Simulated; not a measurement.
# Molecular dynamics of Cl2F2Si

Input file:

```yaml
crystal:
  periodic: [false, false, false]
  atoms:
    - { symbol: Si, position_ang: [0.020391, -0.034595, -0.027911] }
    - { symbol: F, position_ang: [0.009184, -0.015577, 1.608846] }
    - { symbol: Cl, position_ang: [1.972087, 0.005862, -0.692839] }
    - { symbol: F, position_ang: [-0.754778, 1.308112, -0.552994] }
    - { symbol: Cl, position_ang: [-0.990384, -1.704502, -0.693201] }
basis:
  gaussian: { orbitals: cc-pVDZ }
hamiltonian:
  xc: blyp
  dispersion: d4
md:
  timestep: 1.0
  n_steps: 300
  ensemble: nvt_langevin
  temperature: 300.0
  initial_velocities: maxwell_boltzmann
  seed: 853606
  friction: 0.005
```

Run as:

```bash
$ dft run input.yaml --threads 1 --pin off --max-ram 2048MiB --backend cpu --events-out ev --progress --plain --runs-dir out
```

It starts from a relaxed structure.

Output, in part (one step line in 6, the closing report, with atoms numbered from 0):

```
md step     0: t =     0.00 fs  T =   240.0 K  F+E_penalty+E_count = -38362.28824045 eV  E_kin = 0.155112 eV  (27 SCF iters)
md step     6: t =     6.00 fs  T =   183.4 K  F+E_penalty+E_count = -38362.25940928 eV  E_kin = 0.118507 eV  (26 SCF iters)
md step    12: t =    12.00 fs  T =   133.6 K  F+E_penalty+E_count = -38362.22188502 eV  E_kin = 0.086372 eV  (22 SCF iters)
md step    18: t =    18.00 fs  T =   176.4 K  F+E_penalty+E_count = -38362.23582952 eV  E_kin = 0.114005 eV  (27 SCF iters)
md step    24: t =    24.00 fs  T =   190.9 K  F+E_penalty+E_count = -38362.22571567 eV  E_kin = 0.123355 eV  (25 SCF iters)
md step    30: t =    30.00 fs  T =   172.5 K  F+E_penalty+E_count = -38362.17171634 eV  E_kin = 0.111510 eV  (26 SCF iters)
md step    36: t =    36.00 fs  T =   186.2 K  F+E_penalty+E_count = -38362.16310252 eV  E_kin = 0.120328 eV  (25 SCF iters)
md step    42: t =    42.00 fs  T =   223.9 K  F+E_penalty+E_count = -38362.20055589 eV  E_kin = 0.144685 eV  (25 SCF iters)
md step    48: t =    48.00 fs  T =   258.6 K  F+E_penalty+E_count = -38362.21828910 eV  E_kin = 0.167103 eV  (25 SCF iters)
md step    54: t =    54.00 fs  T =   278.6 K  F+E_penalty+E_count = -38362.21132920 eV  E_kin = 0.180038 eV  (26 SCF iters)
md step    60: t =    60.00 fs  T =   315.8 K  F+E_penalty+E_count = -38362.19237462 eV  E_kin = 0.204122 eV  (26 SCF iters)
md step    66: t =    66.00 fs  T =   391.5 K  F+E_penalty+E_count = -38362.19795667 eV  E_kin = 0.253026 eV  (25 SCF iters)
md step    72: t =    72.00 fs  T =   411.1 K  F+E_penalty+E_count = -38362.21408237 eV  E_kin = 0.265672 eV  (26 SCF iters)
md step    78: t =    78.00 fs  T =   392.3 K  F+E_penalty+E_count = -38362.18471998 eV  E_kin = 0.253519 eV  (26 SCF iters)
md step    84: t =    84.00 fs  T =   314.6 K  F+E_penalty+E_count = -38362.11632617 eV  E_kin = 0.203353 eV  (27 SCF iters)
md step    90: t =    90.00 fs  T =   262.7 K  F+E_penalty+E_count = -38362.10203452 eV  E_kin = 0.169786 eV  (27 SCF iters)
md step    96: t =    96.00 fs  T =   351.6 K  F+E_penalty+E_count = -38362.12864996 eV  E_kin = 0.227236 eV  (26 SCF iters)
md step   102: t =   102.00 fs  T =   443.4 K  F+E_penalty+E_count = -38362.12007377 eV  E_kin = 0.286541 eV  (26 SCF iters)
md step   108: t =   108.00 fs  T =   387.3 K  F+E_penalty+E_count = -38362.07436563 eV  E_kin = 0.250342 eV  (26 SCF iters)
md step   114: t =   114.00 fs  T =   464.1 K  F+E_penalty+E_count = -38362.08319618 eV  E_kin = 0.299954 eV  (26 SCF iters)
md step   120: t =   120.00 fs  T =   738.9 K  F+E_penalty+E_count = -38362.15827565 eV  E_kin = 0.477543 eV  (26 SCF iters)
md step   126: t =   126.00 fs  T =   792.7 K  F+E_penalty+E_count = -38362.19945724 eV  E_kin = 0.512338 eV  (26 SCF iters)
md step   132: t =   132.00 fs  T =   785.9 K  F+E_penalty+E_count = -38362.18055342 eV  E_kin = 0.507915 eV  (25 SCF iters)
md step   138: t =   138.00 fs  T =   768.9 K  F+E_penalty+E_count = -38362.15260093 eV  E_kin = 0.496918 eV  (25 SCF iters)
md step   144: t =   144.00 fs  T =   637.1 K  F+E_penalty+E_count = -38362.10519494 eV  E_kin = 0.411765 eV  (25 SCF iters)
md step   150: t =   150.00 fs  T =   542.4 K  F+E_penalty+E_count = -38362.08732136 eV  E_kin = 0.350564 eV  (26 SCF iters)
md step   156: t =   156.00 fs  T =   665.2 K  F+E_penalty+E_count = -38362.10435887 eV  E_kin = 0.429905 eV  (26 SCF iters)
md step   162: t =   162.00 fs  T =   594.9 K  F+E_penalty+E_count = -38362.03930904 eV  E_kin = 0.384459 eV  (25 SCF iters)
md step   168: t =   168.00 fs  T =   536.8 K  F+E_penalty+E_count = -38362.02606226 eV  E_kin = 0.346902 eV  (25 SCF iters)
md step   174: t =   174.00 fs  T =   713.0 K  F+E_penalty+E_count = -38362.12112370 eV  E_kin = 0.460816 eV  (26 SCF iters)
md step   180: t =   180.00 fs  T =   833.4 K  F+E_penalty+E_count = -38362.19632522 eV  E_kin = 0.538630 eV  (26 SCF iters)
md step   186: t =   186.00 fs  T =   756.0 K  F+E_penalty+E_count = -38362.13465437 eV  E_kin = 0.488590 eV  (26 SCF iters)
md step   192: t =   192.00 fs  T =   620.2 K  F+E_penalty+E_count = -38362.07493003 eV  E_kin = 0.400825 eV  (26 SCF iters)
md step   198: t =   198.00 fs  T =   626.9 K  F+E_penalty+E_count = -38362.10171521 eV  E_kin = 0.405164 eV  (26 SCF iters)
md step   204: t =   204.00 fs  T =   619.4 K  F+E_penalty+E_count = -38362.09657362 eV  E_kin = 0.400350 eV  (26 SCF iters)
md step   210: t =   210.00 fs  T =   526.2 K  F+E_penalty+E_count = -38362.02341797 eV  E_kin = 0.340107 eV  (26 SCF iters)
md step   216: t =   216.00 fs  T =   429.4 K  F+E_penalty+E_count = -38361.97470877 eV  E_kin = 0.277545 eV  (25 SCF iters)
md step   222: t =   222.00 fs  T =   393.0 K  F+E_penalty+E_count = -38361.96772163 eV  E_kin = 0.253993 eV  (26 SCF iters)
md step   228: t =   228.00 fs  T =   406.3 K  F+E_penalty+E_count = -38361.98157560 eV  E_kin = 0.262561 eV  (25 SCF iters)
md step   234: t =   234.00 fs  T =   685.0 K  F+E_penalty+E_count = -38362.11205452 eV  E_kin = 0.442685 eV  (25 SCF iters)
md step   240: t =   240.00 fs  T =   766.7 K  F+E_penalty+E_count = -38362.15982600 eV  E_kin = 0.495539 eV  (25 SCF iters)
md step   246: t =   246.00 fs  T =   580.8 K  F+E_penalty+E_count = -38362.11362239 eV  E_kin = 0.375361 eV  (26 SCF iters)
md step   252: t =   252.00 fs  T =   632.8 K  F+E_penalty+E_count = -38362.17695653 eV  E_kin = 0.408986 eV  (25 SCF iters)
md step   258: t =   258.00 fs  T =   597.7 K  F+E_penalty+E_count = -38362.21891256 eV  E_kin = 0.386265 eV  (26 SCF iters)
md step   264: t =   264.00 fs  T =   454.2 K  F+E_penalty+E_count = -38362.12471096 eV  E_kin = 0.293574 eV  (26 SCF iters)
md step   270: t =   270.00 fs  T =   280.3 K  F+E_penalty+E_count = -38362.05460875 eV  E_kin = 0.181140 eV  (26 SCF iters)
md step   276: t =   276.00 fs  T =   309.6 K  F+E_penalty+E_count = -38362.08990305 eV  E_kin = 0.200078 eV  (26 SCF iters)
md step   282: t =   282.00 fs  T =   344.2 K  F+E_penalty+E_count = -38362.08724126 eV  E_kin = 0.222482 eV  (25 SCF iters)
md step   288: t =   288.00 fs  T =   326.7 K  F+E_penalty+E_count = -38362.09868219 eV  E_kin = 0.211142 eV  (26 SCF iters)
md step   294: t =   294.00 fs  T =   344.5 K  F+E_penalty+E_count = -38362.13590681 eV  E_kin = 0.222650 eV  (27 SCF iters)
md step   300: t =   300.00 fs  T =   294.2 K  F+E_penalty+E_count = -38362.13011061 eV  E_kin = 0.190121 eV  (26 SCF iters)
Total energy: -38362.13039656 eV, -1409.7822892875 hartree
Atom 0 at    -0.572213    -0.677490    -0.400452 Å, force     1.452795     1.532047     0.260048 eV/Å
Atom 1 at    -0.863386    -0.670865     1.193156 Å, force    -0.279474    -0.427400     0.613201 eV/Å
Atom 2 at     1.138604     0.533506    -0.619254 Å, force    -0.408440    -0.119379    -0.073545 eV/Å
Atom 3 at    -1.834379     0.094076    -1.061659 Å, force    -0.485507    -0.127145    -0.501262 eV/Å
Atom 4 at    -0.049193    -2.477748    -1.142111 Å, force    -0.279374    -0.858122    -0.298441 eV/Å
Dipole moment:    -0.019236    -0.230722    -0.111334 e Å
```

The run went to its last step. The mean temperature of the second half is 79 % above the set value. A run of 0.3 ps of so small a system gives no equilibrium averages.

The same pairs are bonded in the first frame and the last. Pairs count as bonded within 1.25 times the sum of covalent radii (0.12 Å more for H–H).

Last frame:

```xyz
5
Properties=species:S:1:pos:R:3
Si -0.572 -0.677 -0.401
F -0.863 -0.671 1.193
Cl 1.139 0.533 -0.619
F -1.834 0.094 -1.062
Cl -0.049 -2.478 -1.142
```

Time of the run: 4 min on 1 thread of AMD EPYC 9B45 (Zen 5) (shared host), peak memory 0.16 GiB.
